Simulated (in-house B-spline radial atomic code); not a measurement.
Inner levels of hassium as electrons are removed. A shift is the extra binding of the orbital against the neutral atom ([Rn] 5f14 6d3/2(4) 6d5/2(2) 7s2). The density at the nucleus is averaged over the nuclear charge. Computed with a radial B-spline atomic code at the basis-set limit: Dirac-Hartree-Fock, jj configuration that fills j = l - 1/2 first, finite nuclei.

For ions that NIST doesn't list, the configuration is carried over from the isoelectronic series.

A number in brackets counts the electrons of a j subshell.

```json
{"ion": "Hs101+", "configuration": "[He] 2s2 2p1/2(2) 2p3/2(1)", "shift of 1s1/2 (eV)": "13845.5", "radius of 1s1/2 (bohr)": "0.010494", "Σ<r²> (bohr²)": "0.010015", "change of density at nucleus (bohr⁻³)": "-1.11071e+06"}
{"ion": "Hs102+", "configuration": "[He] 2s2 2p1/2(2)", "shift of 1s1/2 (eV)": "14570.6", "radius of 1s1/2 (bohr)": "0.010491", "Σ<r²> (bohr²)": "0.0075034", "change of density at nucleus (bohr⁻³)": "-1.08233e+06"}
{"ion": "Hs103+", "configuration": "[He] 2s2 2p1/2(1)", "shift of 1s1/2 (eV)": "15630.6", "radius of 1s1/2 (bohr)": "0.01048", "Σ<r²> (bohr²)": "0.0060356", "change of density at nucleus (bohr⁻³)": "-1.3353e+06"}
{"ion": "Hs104+", "configuration": "[He] 2s2", "shift of 1s1/2 (eV)": "16701.8", "radius of 1s1/2 (bohr)": "0.010469", "Σ<r²> (bohr²)": "0.0046042", "change of density at nucleus (bohr⁻³)": "-1.59666e+06"}
{"ion": "Hs105+", "configuration": "[He] 2s1", "shift of 1s1/2 (eV)": "17530.4", "radius of 1s1/2 (bohr)": "0.010468", "Σ<r²> (bohr²)": "0.0024453", "change of density at nucleus (bohr⁻³)": "-3.2571e+06"}
{"ion": "Hs106+", "configuration": "1s2", "shift of 1s1/2 (eV)": "18364.3", "radius of 1s1/2 (bohr)": "0.010462", "Σ<r²> (bohr²)": "0.00031628", "change of density at nucleus (bohr⁻³)": "-4.94264e+06"}
{"ion": "Hs107+", "configuration": "1s1", "shift of 1s1/2 (eV)": "20906.8", "radius of 1s1/2 (bohr)": "0.010407", "Σ<r²> (bohr²)": "0.00015646", "change of density at nucleus (bohr⁻³)": "-1.26985e+07"}
```

Cost: 8 timed runs behind this needed 0.09 to 2.5 s of wall time each (median 0.17 s), on one thread (processor not recorded).
